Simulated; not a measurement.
Results of a calculation; reference values are marked as such.
Lr2+, 101 electrons, occupied as [Rn] 5f14 6f1 (not the ground configuration). Code: a radial shooting solver on a logarithmic mesh with Libxc functionals. Model: Dirac Kohn-Sham, BP86, spin-unpolarised, spherical densities, point nucleus; open shells fill j = l - 1/2 first.

X-ray form factor f0, the Fourier transform of the density (f0(0) = 101):

| sin(theta)/lambda (1/angstrom) | f0 (electrons) |
|---|---|
| 0.05 | 99.632 |
| 0.1 | 96.721 |
| 0.15 | 93.043 |
| 0.2 | 88.630 |
| 0.25 | 83.823 |
| 0.3 | 78.985 |
| 0.4 | 70.054 |
| 0.5 | 62.583 |
| 0.6 | 56.481 |
| 0.8 | 47.247 |
| 1 | 40.575 |
| 1.25 | 34.311 |
| 1.5 | 29.303 |
| 2 | 21.536 |

The run behind this took 0.31 s of wall time on one thread (processor not recorded).
